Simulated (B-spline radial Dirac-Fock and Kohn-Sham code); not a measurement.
# X-ray form factors of berkelium in several charge states

These are calculated numbers from a radial finite-basis atomic code; the model is Dirac-Fock densities.

Configurations: Bk⁸²⁺ [Ne] 3s2 3p3; Bk⁸³⁺ [Ne] 3s2 3p2; Bk⁸⁴⁺ [Ne] 3s2 3p1. The first column is f₀ of Bk⁸²⁺, the others are differences from it.

```csv
s (Å⁻¹),Bk⁸²⁺,Δ Bk⁸³⁺,Δ Bk⁸⁴⁺
0,15.000,-1.000,-2.000
0.05,14.998,-1.000,-1.999
0.1,14.991,-0.999,-1.997
0.15,14.980,-0.997,-1.993
0.2,14.965,-0.994,-1.988
0.25,14.945,-0.991,-1.982
0.3,14.921,-0.987,-1.974
0.35,14.892,-0.982,-1.964
0.4,14.860,-0.977,-1.954
0.45,14.823,-0.971,-1.942
0.5,14.782,-0.964,-1.928
0.6,14.687,-0.948,-1.897
0.7,14.577,-0.930,-1.861
0.8,14.452,-0.910,-1.821
0.9,14.313,-0.887,-1.775
1,14.161,-0.862,-1.726
1.1,13.996,-0.836,-1.673
1.2,13.819,-0.807,-1.617
1.4,13.435,-0.746,-1.496
1.6,13.018,-0.681,-1.367
```
